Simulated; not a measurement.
Species: the berkelium ion Bk2+. Configuration: [Rn] 5f9 (the NIST ground configuration). Method: Dirac Kohn-Sham, BLYP, spin-unpolarised, spherical densities, finite nucleus; open shells fill j = l - 1/2 first; Fermi nuclear charge, rms radius 5.82 fm (estimated from 0.836 A^(1/3) + 0.57 fm); computed with a radial shooting solver on a logarithmic mesh with Libxc functionals.

Normalised radial functions P(r) = r R(r) (large component), r in bohr:

| r | 5d3/2 |
|---|---|
| 0.0005156 | 0.0000 |
| 0.0006933 | 0.0000 |
| 0.0009321 | 0.0001 |
| 0.001253 | 0.0002 |
| 0.001685 | 0.0003 |
| 0.002247 | 0.0006 |
| 0.003021 | 0.0011 |
| 0.004062 | 0.0022 |
| 0.005461 | 0.0044 |
| 0.007342 | 0.0088 |
| 0.009872 | 0.0175 |
| 0.01327 | 0.0343 |
| 0.01784 | 0.0658 |
| 0.02399 | 0.1216 |
| 0.032 | 0.2086 |
| 0.04302 | 0.3336 |
| 0.05784 | 0.4686 |
| 0.07776 | 0.5367 |
| 0.1046 | 0.4140 |
| 0.1406 | 0.0201 |
| 0.189 | -0.5081 |
| 0.2541 | -0.7543 |
| 0.3416 | -0.3401 |
| 0.4556 | 0.5390 |
| 0.6126 | 1.2441 |
| 0.8236 | 1.2384 |
| 1.107 | 0.7431 |
| 1.489 | 0.2816 |
| 2.002 | 0.0649 |
| 2.691 | 0.0082 |
| 3.618 | 0.0005 |
| 4.864 | 0.0000 |

5d3/2: eigenvalue -141.22 eV, 2 radial nodes at r = 0.142, 0.385 bohr, <r> = 0.775 bohr, 90 % of the charge inside 1.13 bohr.

Cost: the calculation behind this took 0.26 s (wall time) on one thread (processor not recorded).
